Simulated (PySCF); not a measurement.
Predicted spectroscopic data

- structure optimised with GFN2-xTB
- shielding tensors at PBE0/pcSseg-1 (GIAO)
- run in PySCF 2.14
- in vacuum, equivalent nuclei averaged, non-relativistic Hamiltonian, one conformer

References, each an isolated molecule treated in the same way: TMS for ¹H (31.72 ppm) and ¹³C (186.93 ppm). Splittings of carbon signals by F and P are missing where no couplings were computed. Where no couplings were computed, multiplicities follow the n + 1 count of equivalent neighbours, and m marks all less simple cases (inequivalent or close neighbours, rings, F or P nearby). Shifts are as computed. Against solution values, carbons near 30 ppm lie about +3 ppm off and those near 130 ppm about +5 ppm. Of 1313 compounds with measured shifts, 239 miss one by over three times the rms of a fit or turn the order of signals round; such compounds aren't used in these exercises.

**1.** `CC1=C[C@@H]1N(C)C=O`, C$_{6}$H$_{9}$NO. ¹H NMR (600 MHz, computed): δ 8.38 (s, 1H), 7.06 (d, 1H), 3.30 (m, 1H), 2.77 (s, 3H), 2.44 (s, 3H). ¹³C{¹H} NMR (computed): δ 163.3 (CH), 133.5 (C), 112.0 (CH), 34.7 (CH), 26.3 (CH3), 14.1 (CH3).

**2.** `P1=C(CC)C=CP=C1`, C$_{6}$H$_{8}$P$_{2}$. ¹H NMR (600 MHz, computed): δ 10.96 (m, 1H), 9.41 (m, 1H), 8.36 (m, 1H), 3.19 (m, 2H), 1.33 (t, 3H). ¹³C{¹H} NMR (computed): δ 197.0 (CH), 186.8 (C), 162.9 (CH), 138.5 (CH), 40.6 (CH2), 26.3 (CH3).

Timing: of two timed runs behind this (PBE0/pcSseg-1 NMR shielding; inputs of 16 to 17 atoms), the shorter took 42 s of wall time and the longer 50 s, on one thread of Arm Neoverse N1 (where recorded). Some hosts were shared with other jobs.
